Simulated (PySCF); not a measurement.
## Basis-set dependence of population analyses: `BrC1CCCCC1`

Compound: C6H11Br.
Structure used (PBE0-D3(BJ)/def2-SVP), in Å, numbered top down from 1:
```
atom  x, y, z in Å
Br1    1.655    1.225    1.441
C2     1.239    0.610   -0.391
C3    -0.001    1.321   -0.910
C4    -1.279    0.850   -0.227
C5    -1.423   -0.668   -0.299
C6    -0.196   -1.370    0.275
C7     1.083   -0.903   -0.409
H8     2.129    0.916   -0.957
H9     0.122    2.411   -0.820
H10   -0.060    1.097   -1.992
H11   -1.257    1.168    0.830
H12   -2.150    1.345   -0.685
H13   -2.332   -0.991    0.232
H14   -1.556   -0.971   -1.354
H15   -0.122   -1.158    1.355
H16   -0.293   -2.463    0.175
H17    1.970   -1.380    0.034
H18    1.061   -1.202   -1.473
```

PBE0 throughout (PySCF), one geometry, spherical d and f functions. One conformer (not necessarily the lowest) at the PBE0-D3(BJ)/def2-SVP geometry, without solvent, vibrations or thermal averaging. The calculation is non-relativistic, for bromine too. Atoms taken as equivalent share a column and are averaged. The first 7 of 12 kinds of atom are listed.

Mulliken charges (e):

```
      basis  functions     Br1      C2   C3/C7   C4/C6      C5      H8  H9/H17
     STO-3G         59  -0.077  -0.089  -0.143  -0.144  -0.142  +0.095  +0.085
   pcSseg-0        101  +0.062  -0.630  -0.407  -0.474  -0.480  +0.312  +0.258
      6-31G        103  +0.015  -0.429  -0.303  -0.316  -0.315  +0.226  +0.188
     6-31G*        138  -0.124  -0.225  -0.334  -0.332  -0.327  +0.215  +0.194
    cc-pVDZ        166  -0.113  -0.201  +0.006  -0.052  -0.059  +0.071  +0.045
   def2-SVP        171  -0.129  -0.229  +0.010  -0.050  -0.067  +0.084  +0.053
   pcSseg-1        198  -0.158  -0.286  -0.151  -0.219  -0.235  +0.155  +0.138
aug-cc-pVDZ        273  +0.060  -0.276  +0.682  +0.600  +0.570  -0.361  -0.291
  def2-TZVP        300  -0.194  -0.010  -0.210  -0.219  -0.198  +0.133  +0.128
```

IAO charges (e):

```json
{"basis": "STO-3G", "functions": "59", "Br1": "0.000", "C2": "-0.193", "C3/C7": "-0.259", "C4/C6": "-0.256", "C5": "-0.256", "H8": "+0.140", "H9/H17": "+0.140"}
{"basis": "pcSseg-0", "functions": "101", "Br1": "-0.096", "C2": "-0.155", "C3/C7": "-0.268", "C4/C6": "-0.271", "C5": "-0.269", "H8": "+0.167", "H9/H17": "+0.152"}
{"basis": "6-31G", "functions": "103", "Br1": "-0.117", "C2": "-0.136", "C3/C7": "-0.266", "C4/C6": "-0.267", "C5": "-0.263", "H8": "+0.166", "H9/H17": "+0.152"}
{"basis": "6-31G*", "functions": "138", "Br1": "-0.127", "C2": "-0.113", "C3/C7": "-0.254", "C4/C6": "-0.254", "C5": "-0.250", "H8": "+0.157", "H9/H17": "+0.145"}
{"basis": "cc-pVDZ", "functions": "166", "Br1": "-0.122", "C2": "-0.112", "C3/C7": "-0.255", "C4/C6": "-0.254", "C5": "-0.250", "H8": "+0.157", "H9/H17": "+0.145"}
{"basis": "def2-SVP", "functions": "171", "Br1": "-0.117", "C2": "-0.113", "C3/C7": "-0.249", "C4/C6": "-0.249", "C5": "-0.245", "H8": "+0.154", "H9/H17": "+0.142"}
{"basis": "pcSseg-1", "functions": "198", "Br1": "-0.119", "C2": "-0.118", "C3/C7": "-0.255", "C4/C6": "-0.255", "C5": "-0.252", "H8": "+0.158", "H9/H17": "+0.145"}
{"basis": "aug-cc-pVDZ", "functions": "273", "Br1": "-0.128", "C2": "-0.111", "C3/C7": "-0.260", "C4/C6": "-0.260", "C5": "-0.256", "H8": "+0.160", "H9/H17": "+0.148"}
{"basis": "def2-TZVP", "functions": "300", "Br1": "-0.122", "C2": "-0.115", "C3/C7": "-0.261", "C4/C6": "-0.261", "C5": "-0.257", "H8": "+0.160", "H9/H17": "+0.148"}
```

Question: Which scheme is steadiest as the basis changes?

Answer: Largest range over the bases for any column: IAO 0.13 e, Mulliken 1.09 e. IAO charges move least and Mulliken charges most, counted in e. Without the minimal STO-3G basis the ranges are IAO 0.04, Mulliken 1.09 e.

Question: How much do the charges still move between the two largest bases, aug-cc-pVDZ and def2-TZVP?

Answer: At most, over all atoms: Mulliken 0.893 e, IAO 0.006 e.

Question: What do the same runs give for the total energy, the frontier levels and the dipole moment?

Answer: 
| basis | energy (Eh) | HOMO (eV) | LUMO (eV) | μ (D) |
| --- | --- | --- | --- | --- |
| STO-3G | -2778.0282 | -4.72 | 4.38 | 1.89 |
| pcSseg-0 | -2805.4622 | -7.56 | 0.41 | 2.25 |
| 6-31G | -2808.4231 | -7.54 | 0.38 | 2.50 |
| 6-31G* | -2808.5440 | -7.54 | 0.34 | 2.38 |
| cc-pVDZ | -2808.8393 | -7.52 | 0.39 | 2.16 |
| def2-SVP | -2808.3772 | -7.53 | 0.40 | 2.09 |
| pcSseg-1 | -2808.5467 | -7.64 | 0.21 | 2.20 |
| aug-cc-pVDZ | -2808.8544 | -7.65 | -0.21 | 2.34 |
| def2-TZVP | -2808.9327 | -7.64 | 0.19 | 2.29 |

The dipole is fixed by the density alone, so its range of 0.61 D shows that the density itself changes with the basis, not only its division among atoms.

Cost: 9 timed runs behind this (inputs of 18 atoms) needed 14 to 73 s of wall time each (median 28 s), on one thread (processor not recorded). Of these: PBE0/pcSseg-0 NMR shielding, 14 s; PBE0/pcSseg-1 NMR shielding, 26 s; PBE0/6-31G NMR shielding, 28 s; PBE0/6-31G* NMR shielding, 31 s; PBE0/def2-SVP NMR shielding, 42 s; PBE0/def2-TZVP NMR shielding, 73 s. The times give a sense of scale, and aren't a controlled comparison.
